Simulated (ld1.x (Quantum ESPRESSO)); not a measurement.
**Scattering properties, PAW potential for niobium (Nb)**

- Element: Nb
- Generator: ld1.x (Quantum ESPRESSO) 7.5
- Type: PAW
- Functional: PBE
- Relativity: scalar-relativistic
- Frozen core: [Kr]
- Valence charge: 5
- Reference configuration: 4d4 5s1 5p0
- Partial waves: 5s (bound): rcut 2.50, rcutus 3.05 bohr; 5s channel at 1.85 Ry: rcut 2.50, rcutus 3.05 bohr; 5p (bound, empty): rcut 2.90, rcutus 3.25 bohr; 5p channel at 3.85 Ry: rcut 2.90, rcutus 3.25 bohr; 4d (bound): rcut 2.10, rcutus 2.30 bohr; 4d channel at 0.4 Ry: rcut 2.10, rcutus 2.30 bohr
- Local potential: all-electron potential smoothed inside 2.45 bohr (lloc = -1)
- Core correction: Bessel-smoothed model core inside 1.35 bohr
- Augmentation charge: BESSEL, radius 2.30 bohr

The phase is arctan(r·u′/u) with u = r·R(r), unwrapped; energies in Ry, scanned from -2 to 5 Ry. A pole is an energy at which the radial function vanishes at the test radius. The pseudo phase is shifted by a multiple of π to meet the all-electron one at the reference energy, and phase errors are pseudo minus all-electron; the curves can meet again beyond the range given. Levels narrower than the energy grid can be missing from the lists of poles.

Problem. For each channel, where are the poles, and over which energies does the pseudopotential scatter like the atom?

Solution.

```json
{"channel": "s", "radius (bohr)": "3.55", "reference energy (Ry)": "-0.29", "poles, all-electron": "0.67", "poles, pseudo": "0.67", "unbroken range about the reference energy with phases within 0.05 rad": "the whole range", "phase error 1 Ry above the reference energy (rad)": "-0.000"}
{"channel": "p", "radius (bohr)": "3.55", "reference energy (Ry)": "-0.08", "poles, all-electron": "1.42", "poles, pseudo": "1.39", "unbroken range about the reference energy with phases within 0.05 rad": "below 4.9", "phase error 1 Ry above the reference energy (rad)": "-0.006"}
{"channel": "d", "radius (bohr)": "3.55", "reference energy (Ry)": "-0.22", "poles, all-electron": "-0.05, 2.93", "poles, pseudo": "-0.05, 2.93", "unbroken range about the reference energy with phases within 0.05 rad": "the whole range", "phase error 1 Ry above the reference energy (rad)": "-0.000"}
```

Phases in the s channel:

| E (Ry) | all-electron | pseudo |
| --- | --- | --- |
| -2.00 | 1.333 | 1.333 |
| -1.52 | 1.277 | 1.276 |
| -1.04 | 1.154 | 1.153 |
| -0.56 | 0.645 | 0.645 |
| -0.08 | -1.109 | -1.109 |
| 0.40 | -1.491 | -1.491 |
| 0.88 | -1.616 | -1.617 |
| 1.36 | -1.707 | -1.706 |
| 1.84 | -1.824 | -1.824 |
| 2.32 | -2.115 | -2.116 |
| 2.80 | -3.513 | -3.529 |
| 3.28 | -4.361 | -4.369 |
| 3.76 | -4.544 | -4.551 |
| 4.24 | -4.623 | -4.631 |
| 4.72 | -4.670 | -4.680 |

The calculation behind this took 1.6 s (wall time) on one thread (processor not recorded).
